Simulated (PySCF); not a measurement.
Delta-SCF ions had no search for a lower state. Excitations are Tamm–Dancoff values on a coarser integration grid. The basis has no diffuse functions, so Rydberg states are missing or too high.

Z-matrix (Å, degrees):
```
In
O 1 1.9915
C 2 1.3957 1 123.63
H 3 1.1052 2 108.72 1 173.03
H 3 1.1075 4 107.01 2 123.18
H 3 1.1080 4 106.93 5 114.33
O 1 1.9990 2 116.29 3 -3.56
C 7 1.3932 1 124.10 2 -178.37
H 8 1.1054 7 108.91 1 179.56
H 8 1.1094 9 106.57 7 122.97
H 8 1.1094 9 106.57 10 114.08
N 1 2.0114 2 117.02 3 177.75
C 12 1.4367 1 124.21 2 -179.20
H 13 1.1006 12 111.56 1 -2.79
H 13 1.1099 14 107.11 12 122.71
H 13 1.1101 14 107.17 15 114.13
C 12 1.4390 13 114.53 14 179.72
H 17 1.1006 12 111.23 13 179.99
H 17 1.1096 18 107.35 12 -122.56
H 17 1.1099 18 107.38 19 -114.51
```
Charge 0, spin multiplicity 1.

Problem. Predict the HOMO, vertical ionisation energy (Delta-SCF), HOMO–LUMO gap, S1 excitation (TDA) and LUMO from PBE0-D4/def2-TZVP // PBE0-D4/def2-SVP run with PySCF.

Solution. 
```yaml
HOMO: -6.21 eV
vertical ionisation energy (Delta-SCF): 7.91 eV
HOMO–LUMO gap: 4.73 eV
S1 excitation (TDA): 3.38 eV
LUMO: -1.49 eV
```
